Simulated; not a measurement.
`BB[SiH3]` + `OBCCBr` → `[SiH3]BCBr` + `BCBO`  (redistribution)

Calculated with an electronic-structure code (gas phase, PBE0-D4/def2-TZVP geometries, no zero-point term in ΔE). CCSD(T)/CBS is the MP2 limit (def2-TZVPP, def2-QZVPP) plus CCSD(T) − MP2 in def2-TZVPP, frozen cores. DFT in def2-TZVPP. B3LYP here is the variant with VWN-RPA as its local correlation; programs differ in this. For Br outer-core shells are correlated without core-valence functions, which leaves a few kJ/mol of doubt a bond. Scalar relativity is left out up to krypton. Each species was taken in one conformer, which may not be the lowest. Close contacts that the SMILES don't draw, and that count in the energies: Br···B 2.29 Å in `[SiH3]BCBr`.

```csv
level,ΔE (kJ/mol),difference from CCSD(T)/CBS
PBE-D4,-67.9,3.1
r2SCAN-D4,-65.8,5.2
PBE0-D4,-68.0,3.0
B3LYP-D4,-60.1,10.9
ωB97M-V,-69.5,1.5
B2PLYP,-66.8,4.2
PBE,-67.3,3.7
r2SCAN,-65.8,5.2
PBE0,-67.5,3.5
B3LYP,-59.0,12.0
MP2/def2-TZVPP,-81.7,-10.7
SCS-MP2/def2-TZVPP,-73.8,-2.8
CCSD/def2-TZVPP,-65.9,5.1
CCSD(T)/def2-TZVPP,-71.5,-0.5
HF/def2-QZVPP,-47.4,23.6
SCS-MP2/def2-QZVPP,-73.3,-2.3
CCSD(T)/CBS,-71.0,0
```

Largest T1 diagnostic among the species: 0.015.

In def2-TZVPP, CCSD(T) changes the Hartree–Fock value by −24.5 kJ/mol (the triples alone add −5.5 kJ/mol) and MP2 changes it by −34.7 kJ/mol.

CCSD(T)/CBS has its own doubt, a few kJ/mol and more with outer-core shells, so smaller differences from it don't rank the levels.

Wall-clock times of runs on species here (9 to 11 atoms): PBE-D4/def2-TZVPP single point (4 runs), 1.4 to 4.7 s each; r2SCAN-D4/def2-TZVPP single point (4 runs), 2 to 9.5 s each; MP2/def2-QZVPP single point (4 runs), 9.5 to 48 s each; PBE0-D4/def2-TZVP vibrational analysis (3 runs), 47 s to 2.1 min each. They ran on 2 to 4 threads of various Arm Neoverse and Intel Xeon processors (where recorded). Some hosts were shared, so the times are rough. The program was a development build.
